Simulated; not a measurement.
Results of a calculation; reference values are marked as such.
All-electron atom: Bh4+ in [Rn] 5f14 6d3 (the NIST ground configuration). Code: a radial shooting solver on a logarithmic mesh with Libxc functionals. Model: Dirac Kohn-Sham, BLYP, spin-unpolarised, spherical densities, finite nucleus; open shells fill j = l - 1/2 first; Fermi nuclear charge, rms radius 5.97 fm (estimated from 0.836 A^(1/3) + 0.57 fm).

Spin-orbit splittings of the eigenvalues, e(l+1/2) - e(l-1/2), with zeta = 2 splitting/(2l+1) and mean radii in bohr:

shell,occ.,splitting (eV),zeta (eV),<r> j=l-1/2,<r> j=l+1/2
2p,6,8392,5595,0.03454,0.04705
3p,6,2008,1338,0.1074,0.1297
3d,10,362.4,145.0,0.1108,0.1171
4p,6,561.2,374.1,0.2446,0.2860
4d,10,94.88,37.95,0.2780,0.2894
4f,14,27.35,7.814,0.2696,0.2749
5p,6,154.4,102.9,0.5078,0.5919
5d,10,22.37,8.946,0.6344,0.6612
5f,14,4.104,1.173,0.8187,0.8402
6p,6,28.25,18.84,1.140,1.376
6d,3,2.327,0.9307,1.788,1.878

Run time: the calculation behind this took 0.27 s of wall time on one thread (processor not recorded).
